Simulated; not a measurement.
Reaction (substitution at a C–C bond): `C[CH](C)[Zn][F]` + `[SH][Ge][Cl]` → `C[S][Ge][Cl]` + `C[CH2][Zn][F]`

Isolated molecules relaxed with PBE0-D4/def2-TZVP; ΔE leaves out vibrations. CCSD(T)/CBS is the MP2 limit (def2-TZVPP, def2-QZVPP) plus CCSD(T) − MP2 in def2-TZVPP, frozen cores. DFT in def2-TZVPP. B3LYP here is the variant with VWN-RPA as its local correlation; programs differ in this. For Ge outer-core shells are correlated without core-valence functions, which leaves a few kJ/mol of doubt a bond. Scalar relativity is left out up to krypton. One conformer a species, not always the lowest.

`C[CH](C)[Zn][F]`:

Cartesian coordinates in Å:
```
C -0.726 -1.175 0.184
C 0.273 -0.031 0.326
C 0.886 0.338 -1.022
Zn -0.502 1.508 1.221
F -1.203 2.901 2.034
H -1.129 -1.502 1.146
H -1.573 -0.901 -0.452
H -0.247 -2.045 -0.282
H 1.080 -0.361 0.991
H 1.653 1.111 -0.936
H 0.132 0.700 -1.727
H 1.356 -0.541 -1.481
```

`[SH][Ge][Cl]`:

```xyz
4

S     1.451    0.042    0.191
Ge   -0.496   -0.158    1.278
Cl   -1.872   -0.034   -0.432
H     0.917    0.150   -1.037
```

`C[S][Ge][Cl]`:

Cartesian coordinates in Å:
```
C -0.824 0.462 0.190
S -0.570 -0.967 -0.888
Ge 1.558 -1.595 -0.929
Cl 2.496 -0.134 0.428
H -1.259 1.265 -0.405
H -1.519 0.178 0.979
H 0.118 0.791 0.625
```

`C[CH2][Zn][F]`:

Cartesian coordinates in Å:
```
C 0.581 0.772 0.629
C -0.621 -0.036 0.149
Zn -0.255 -1.292 -1.267
F 0.075 -2.438 -2.558
H 1.017 1.374 -0.171
H 0.297 1.461 1.431
H 1.375 0.133 1.022
H -1.057 -0.605 0.976
H -1.413 0.629 -0.210
```

```csv
level,ΔE (kJ/mol),difference from CCSD(T)/CBS
PBE-D4,-3.8,-3.3
revPBE-D4,-2.9,-2.4
B97M-V,1.2,1.7
PBE0-D4,-2.0,-1.5
r2SCANh-D4,-1.7,-1.2
r2SCAN0-D4,-1.1,-0.6
ωB97X-V,1.0,1.5
ωB97M-V,1.5,2.0
B2PLYP,-1.6,-1.1
PBE-QIDH,-0.2,0.3
PBE,-3.6,-3.1
B3LYP,-2.4,-1.9
r2SCANh,-1.6,-1.1
RPA@PBE/def2-TZVPP,4.9,5.4
HF/def2-SVP,11.2,11.7
CCSD/def2-SVP,15.1,15.6
CCSD(T)/CBS,-0.5,0
```

Largest T1 diagnostic among the species: 0.015.

Leaving LDA and LC-ωPBE aside and taking each functional with its dispersion term where it has one, the values, not all of them listed here, spread over 5.8 kJ/mol, from BLYP-D4 to ωB97M-V. LDA lies +3.7 kJ/mol from PBE without D4. From BLYP to BHLYP (50 % exact exchange), in def2-TZVPP and without D4, ΔE moves by +4.0 kJ/mol.

Wall times of runs on species here (4 to 12 atoms): BLYP-D4/def2-TZVPP single point (4 runs), 0.75 to 3.8 s each on 2 to 8 threads; PBE-D4/def2-TZVPP single point (4 runs), 0.85 to 4.8 s each on 2 to 8 threads; r2SCAN0-D4/def2-TZVPP single point (4 runs), 2.1 to 8.5 s each on 2 to 8 threads; wB97X-V/def2-TZVPP single point (4 runs), 2.5 to 12 s each on 2 to 8 threads; MP2/def2-QZVPP single point (2 runs), 4.3 to 23 s each on 2 to 4 threads; PBE0-D4/def2-TZVP vibrational analysis (4 runs), 20 s to 2.6 min each on 2 to 8 threads. They ran on Arm Neoverse V1 or Arm Neoverse V2 (where recorded). Some hosts were shared, and the program was a development build.
